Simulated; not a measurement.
Cost and result up the ladder for TaCpOCl2 (C5H5Cl2OTa) (14 atoms). Total charge 0; singlet. Geometry: PBE-D4/def2-SVP.

```xyz
14

Ta    0.8550    0.9906    0.4145
C    -1.4905   -0.0165   -0.1553
C    -0.8796   -0.8056    0.8571
C     0.3272   -1.3659    0.3244
C     0.4632   -0.9095   -1.0233
C    -0.6507   -0.0577   -1.3078
H    -2.4012    0.5857   -0.0437
H    -1.2528   -0.9473    1.8786
H     1.0287   -2.0229    0.8539
H     1.2881   -1.1521   -1.7043
H    -0.8250    0.4740   -2.2511
O     2.5720    0.7199    0.3429
Cl    0.4491    1.5669    2.6432
Cl    0.5166    2.9405   -0.8290
```

The program on 4 threads of Arm Neoverse V1 on a shared host. Times are rough, and most runs start from the orbitals of an earlier one. ωB97X-V/def2-TZVP serves as the yardstick here, not as an exact answer. Differences are given only for rows in sets of like size (and for xTB, whose basis is part of the method), since another set adds its own error. Binding counts from free atoms at the same level (Ta quartet, C triplet, H doublet, O triplet, Cl doublet; other spins of the atoms weren't run), without zero-point energy or a counterpoise term.

In the def2 sets Ta takes a core potential; there is no spin–orbit coupling. LC-ωPBE has ω = 0.4 bohr⁻¹. Correlated methods freeze 16 core orbitals; core or outer-core shells of Ta are correlated, in sets that lack core-valence functions. The rows differ in basis, and correlated rows in double-zeta sets carry the largest basis error.

Correlated methods converge slowly with the basis, most of all in double-zeta sets.

| level | functions | wall time | binding energy per atom (eV) | difference from ωB97X-V/def2-TZVP (eV) | remarks |
| --- | --- | --- | --- | --- | --- |
| PBE-D4/def2-SVP | 177 | 3.6 s | 5.18 | – | – |
| PBE0-D4/def2-SVP | 177 | 5.5 s | 5.03 | – | – |
| PBE-D4/def2-TZVP | 330 | 7 s | 5.13 | 0.19 | – |
| LC-ωPBE/def2-TZVP (with forces) | 330 | 12 s | 4.94 | -0.01 | – |
| PBE-D4/def2-TZVPD | 405 | 12 s | 5.13 | 0.18 | – |
| PBE0-D4/def2-TZVP | 330 | 14 s | 4.99 | 0.05 | – |
| r2SCAN-D4/def2-TZVP | 330 | 15 s | 5.00 | 0.05 | – |
| MP2/def2-TZVP | 330 | 15 s | 5.05 | 0.10 | test for broken spin undecided |
| LC-ωPBE/def2-TZVPD | 405 | 17 s | 4.94 | -0.01 | – |
| PBE0-D4/def2-TZVPD | 405 | 20 s | 4.99 | 0.05 | – |
| ωB97X-V/def2-TZVP | 330 | 27 s | 4.95 | 0.00 | – |
| CCSD(T)/def2-SVP | 177 | 2.6 min | 4.75 | – | test for broken spin undecided |
